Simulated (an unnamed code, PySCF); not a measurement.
Atomisation energy: 6 cases among radicals of silicon compounds with O, N or halogens, in kcal/mol, species as SMILES. Conventions: 6-31G* and kin with 6d, 5d where marked; valence correlation only; atomisation electronic, to ground-state atoms; open shells spin-unrestricted; LANL2DZ with its own core potentials from Na on; non-relativistic; no dispersion term unless named; spin-orbit terms left out. CBS marks a two-point X^-3 extrapolation of the correlation energy; Hartree-Fock from the larger set. First-principles rows: single points at B3LYP-D3(BJ) geometries (unnamed code).

Coupled cluster (unnamed code) is a level with limits of its own, used here on species with T1 under 0.025 (0.045 for open shells) and stable references: CCSD(T)/CBS(cc-pV(T+d)Z,cc-pV(Q+d)Z).

| species | atoms | coupled cluster | difference of B3LYP/LANL2DZ (unnamed code) | difference of HF/6-31G* (unnamed code) | difference of B3PW91/6-31G* (5d) (PySCF) | difference of B3LYP/def2-TZVPD (unnamed code) | difference of B3LYP-D3(BJ)/def2-TZVPD (unnamed code + dftd3) |
|---|---|---|---|---|---|---|---|
| [Si](F)([NH])(F)F | 6 | 591.3 | -128.7 | -190.4 | -30.0 | -13.3 | -9.4 |
| [NH][Si](Cl)(Cl)Cl | 6 | 453.1 | -115.7 | -161.2 | -27.8 | -16.2 | -6.1 |
| [SiH2][Si](Cl)(Cl)Cl | 7 | 492.9 | -100.6 | -144.0 | -26.8 | -22.4 | -9.1 |
| [SiH2]O[SiH](Cl)Cl | 8 | 641.4 | -111.5 | -188.3 | -37.5 | -21.3 | -10.2 |
| N[Si]([NH])(N)Cl | 10 | 819.9 | -85.3 | -302.5 | -36.7 | -6.4 | 3.9 |
| [Si](N)(N)C | 11 | 923.4 | -42.0 | -295.1 | -24.4 | -2.5 | 6.4 |

| level | cases | mean signed difference | mean absolute difference | median absolute difference | largest absolute difference |
|---|---|---|---|---|---|
| B3LYP/LANL2DZ (unnamed code) | 6 | -97.30 | 97.30 | 106.05 | 128.7 |
| HF/6-31G* (unnamed code) | 6 | -213.58 | 213.58 | 189.35 | 302.5 |
| B3PW91/6-31G* (5d) (PySCF) | 6 | -30.53 | 30.53 | 28.90 | 37.5 |
| B3LYP/def2-TZVPD (unnamed code) | 6 | -13.68 | 13.68 | 14.75 | 22.4 |
| B3LYP-D3(BJ)/def2-TZVPD (unnamed code + dftd3) | 6 | -4.08 | 7.52 | 7.75 | 10.2 |

B3LYP/LANL2DZ lies above in 0 of 6 cases and within 2 kcal/mol in 0; mean signed difference -97.30 kcal/mol, mean absolute 97.30 kcal/mol (115.00 over the 3 cases of up to 7 atoms, 79.60 over the larger). These figures hold for the species listed. A straight line through its differences against the number of atoms has a slope of 13.31 kcal/mol an atom.

How the rows were picked: cases drawn at random among the computed members of the class with clean coupled-cluster diagnostics. The batch they came from held 80 cases of this property in the class: 0 with a tabulated value, 76 with clean coupled cluster alone, 4 with neither, which enter no statistics. The levels are drawn from those run on every case listed, the commonest habits more often. No case is left out for the size of its miss. Left out are saddle points of the reference geometry, anions that the best level run finds unbound, excited spin states, species near biochemistry, 298 K rows of species without real B3LYP wavenumbers, cases with under five habitual levels, runs that failed or that the program found above a lower state of the same kind, table entries that another table contradicts, and a share of species set aside by lot.
